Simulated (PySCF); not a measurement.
Order these species by their calculated properties.

Each SMILES stands for a single optimised conformer of the isolated species, non-relativistic unless stated. Electronic properties by PySCF.

Dipoles, sizes and rotational constants follow the conformer. The torsions of the flexible species, by atom-mapped SMILES:
- `[CH3:1][CH:2]([CH3:3])[n:4]1[cH:5][cH:6][n:7][n:8]1`: C1–C2–N4–C5 -120°
- `[CH3:1][CH:2]([CH3:3])[n:4]1[cH:5][n:6][n:7][cH:8]1`: C1–C2–N4–C5 62°
- `[NH2:1][SiH:2]([NH2:3])[O:4][SiH3:5]`: N1–Si2–O4–Si5 -50°, H–N1–Si2–N3 55°, H–N1–Si2–N3 -171°, H–N3–Si2–N1 34°, H–N3–Si2–N1 171°
- `[CH2:1]=[CH:2][S:3](=[O:4])(=[O:5])[O:6][CH3:7]`: C1–C2–S3–O4 -144°, C2–S3–O6–C7 86°
- `[CH3:1][CH2:2][CH2:3][n:4]1[n:5][cH:6][cH:7][n:8]1`: C1–C2–C3–N4 66°, C2–C3–N4–N5 77°

(1) Rank by HOMO energy, lowest first (PBE0/def2-SVPD at GFN2-xTB geometries).
A. `C[Si](C)(Cl)Cl`
B. `CC(C)N1C=NN=C1`
C. `N[SiH](N)O[SiH3]`
D. `CC(C)N1C=CN=N1`
E. `O=C=CCl`

(2) By how much do the two ends of that ranking differ?

(3) Rank by lowest singlet excitation, highest first (TDDFT PBE0/def2-SVPD at GFN2-xTB geometries).
A. `N[SiH](N)O[SiH3]`
B. `O=C=CCl`
C. `CC(C)n1ccnn1`
D. `[Si](Cl)(C)(Cl)C`

(4) Give the two extremes of that set as wavelengths.

(5) Rank by HOMO–LUMO gap, highest first (PBE0/def2-SVPD at GFN2-xTB geometries).
A. `O=C=CCl`
B. `CC(C)n1ccnn1`
C. `N[SiH](N)O[SiH3]`
D. `C[Si](C)(Cl)Cl`
E. `CC(C)n1cnnc1`

(6) Give the two extremes of that set in kcal/mol.

(7) Rank by smallest rotational constant, lowest first (GFN2-xTB).
A. `C=CS(=O)(=O)OC`
B. `CC(C)n1ccnn1`
C. `C=C[SiH3]`
D. `CCCn1nccn1`
E. `O=C=CCl`

(8) By how much do the two ends of that ranking differ?

(9) Rank by electronic spatial extent ⟨r²⟩ about the centre of nuclear charge, lowest first (PBE0/def2-SVPD at GFN2-xTB geometries).
A. `N[SiH](N)O[SiH3]`
B. `CC(n1cnnc1)C`
C. `ClC=C=O`
D. `C[Si](C)(Cl)Cl`
E. `CC(C)n1ccnn1`

(10) Give the two extremes of that set in Å².

(11) Rank by dipole moment, highest first (PBE0/def2-SVPD at GFN2-xTB geometries).
A. `N[SiH](N)O[SiH3]`
B. `O=C=CCl`
C. `CC(C)n1cnnc1`
D. `CC(C)n1ccnn1`
E. `C[Si](C)(Cl)Cl`

(12) Give the two extremes of that set in atomic units.

Answers

(1) A (-8.63 eV), C (-7.56 eV), D (-7.42 eV), E (-7.17 eV), B (-7.05 eV).

(2) By 1.58 eV, between `CC(C)n1cnnc1` and `C[Si](C)(Cl)Cl`.

(3) D (7.79 eV), A (6.62 eV), C (5.69 eV), B (2.85 eV).

(4) `O=C=CCl`: 435 nm; `C[Si](C)(Cl)Cl`: 159 nm.

(5) D (8.91 eV), C (7.76 eV), B (7.45 eV), E (7.33 eV), A (4.84 eV).

(6) `O=C=CCl`: 112 kcal/mol; `C[Si](C)(Cl)Cl`: 205 kcal/mol.

(7) D (1.370 GHz), B (1.482 GHz), A (1.725 GHz), E (2.777 GHz), C (4.750 GHz).

(8) By 3.380 GHz, between `C=C[SiH3]` and `CCCn1nccn1`.

(9) C (394 bohr²), A (849 bohr²), D (886 bohr²), E (936 bohr²), B (956 bohr²).

(10) `O=C=CCl`: 110 Å²; `CC(C)n1cnnc1`: 268 Å².

(11) C (6.50 D), D (4.56 D), E (2.21 D), B (1.32 D), A (0.87 D).

(12) `N[SiH](N)O[SiH3]`: 0.34 au; `CC(C)n1cnnc1`: 2.56 au.

Run times: 8 timed runs behind this (inputs of 5 to 17 atoms) needed 2.3 s to 1.9 min of wall time each (median 43 s), on one thread of various Arm Neoverse and Intel Xeon processors (where recorded). Some hosts were shared with other jobs.
